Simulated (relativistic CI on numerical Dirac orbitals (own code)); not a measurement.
Calculated levels, Ds¹⁰³⁺

These numbers are calculated, not measured: Dirac-Coulomb-Breit CI, orbitals from a KLI potential per configuration, QED by a radiative potential, unscaled Slater integrals (own radial code, finite nucleus).

CI space (outside the closed core 1s2): 2s2.2p3, 2s.2p4, 2p5, 2s2.2p2.3s, 2s2.2p2.3p, 2s2.2p2.3d, 2p4.3s, 2p4.3p, 2s.2p3.3s, 2p4.3d, 2s2.2p2.4s, 2s.2p3.3p, 2s2.2p2.4p, 2s2.2p.3s2, 2s2.2p2.4d, 2s.2p3.3d. Levels of other configurations are missing.

The lowest level is 2s2.2p3 2P°_3/2, with 50 % of that term; Hund's rules for 2s2.2p3 give 4S° with J = 3/2, of which the calculation keeps J, while another term leads.

```csv
No.,Configuration,Term,J,E (Ry),%,Landé g,jj configuration (%)
1,2s2.2p3,2P°,3/2,0.00,50,1.253,2p3/2 (100)
2,2s2.2p3,4S°,3/2,739.41,56,1.394,2p1/2 2p3/2^2 (100)
3,2s2.2p3,2D°,5/2,740.33,100,1.106,2p1/2 2p3/2^2 (100)
4,2s2.2p3,2P°,1/2,748.52,100,0.532,2p1/2 2p3/2^2 (100)
5,2s.2p4(3P),4P,5/2,786.08,67,1.377,2s 2p3/2^2 (100)
6,2s.2p4(1S),2S,1/2,800.63,66,1.878,2s 2p3/2^2 (100)
7,2s.2p4(3P),2P,3/2,800.88,55,1.127,2s 2p3/2^2 (100)
8,2p2(3P).3s,4P,1/2,1356.69,45,1.950,2p1/2^2 3s (100)
9,2p2(1S).3p,2P°,1/2,1370.77,48,0.612,2p1/2^2 3p1/2 (100)
10,2s2.2p3,2P°,3/2,1493.03,50,1.247,2p3/2^3 (99)
11,2s.2p4(3P),4P,3/2,1531.55,88,1.555,2s 2p1/2 2p3/2^3 (100)
12,2s.2p4(1D),2D,5/2,1534.21,67,1.227,2s 2p1/2 2p3/2^3 (100)
13,2s.2p4(1D),2D,3/2,1545.03,58,0.932,2s 2p1/2 2p3/2^3 (100)
14,2s.2p4(3P),2P,1/2,1545.25,66,1.291,2s 2p1/2 2p3/2^3 (100)
15,2p2(1S).3p,2P°,3/2,1589.81,37,1.297,2p1/2^2 3p3/2 (100)
16,2p5,2P°,3/2,1596.96,99,1.250,2p3/2^3 (99)
17,2p2(1S).3d,2D,3/2,1599.81,44,0.763,2p1/2^2 3d3/2 (100)
18,2p2(1S).3d,2D,5/2,1644.56,38,1.167,2p1/2^2 3d5/2 (100)
19,2p2(3P).4s,4P,1/2,2059.09,45,1.973,2p1/2^2 4s (100)
20,2p2(1S).4p,2P°,1/2,2064.74,48,0.637,2p1/2^2 4p1/2 (100)
21,2p2(3P).3s,4P,3/2,2099.74,88,1.612,2p1/2 2p3/2 3s (100)
22,2p2(1D).3s,2D,5/2,2100.49,66,1.247,2p1/2 2p3/2 3s (100)
23,2p2(3P).3s,2P,1/2,2101.03,67,1.255,2p1/2 2p3/2 3s (100)
24,2p2(1D).3s,2D,3/2,2101.67,64,0.886,2p1/2 2p3/2 3s (100)
25,2p2(3P).3p,4P°,1/2,2113.08,50,1.699,2p1/2 2p3/2 3p1/2 (100)
26,2p2(3P).3p,4D°,3/2,2113.26,52,1.071,2p1/2 2p3/2 3p1/2 (100)
27,2p2(1D).3p,2F°,5/2,2113.60,51,0.981,2p1/2 2p3/2 3p1/2 (100)
28,2p2(1D).3p,2P°,3/2,2122.14,43,1.249,2p1/2 2p3/2 3p1/2 (98)
29,2s.2p3(2P°)<3P°>.3s,4P°,5/2,2141.70,50,1.518,2s 2p3/2 3s (100)
30,2s.2p3(2P°)<3P°>.3s,2P°,3/2,2145.81,34,1.348,2s 2p3/2 3s (95)
```

Energies count from the lowest computed level; ° marks odd parity. Percentages are summed over parent terms; the parents shown are those of the largest component, closed shells are left out there, and <> holds an intermediate term. Filled j subshells are mostly left out of the jj labels.

The mean weight of the leading LS term, summed over parents, in these 30 levels is 60 %, and that of the leading jj configuration (from the same eigenvectors) 100 %, so jj coupling describes them better and the LS labels are nominal.

At this charge energies of transitions that change n are usually good to better than 1 %, and those within a shell (Δn = 0) to a few per cent.

LS names give the leading component of a level, which can be under half, so a name can repeat, a term be missing and a line seem to break the LS rules.

Run time: the calculation behind this needed 0.63 s on one thread (processor not recorded).
